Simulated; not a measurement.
The numbers below are computed, except where a source is named.
Pu42+, configuration [Kr] 4d10 4f6 (the NIST ground configuration). Level of theory: Dirac Kohn-Sham, LB94 model potential, spin-unpolarised, spherical densities, finite nucleus; open shells fill j = l - 1/2 first; Fermi nuclear charge, rms radius 5.8948 fm (a radial shooting solver on a logarithmic mesh with Libxc functionals).

X-ray form factor f0, the Fourier transform of the density (f0(0) = 52):

sin(theta)/lambda (1/angstrom)  f0 (electrons)
0.05                                    51.943
0.1                                     51.772
0.15                                    51.488
0.2                                     51.096
0.25                                    50.598
0.3                                     49.999
0.4                                     48.522
0.5                                     46.720
0.6                                     44.656
0.8                                     40.020
1                                       35.159
1.25                                    29.454
1.5                                     24.674
2                                       18.338

The calculation behind this took 0.13 s of wall time on one thread (processor not recorded).
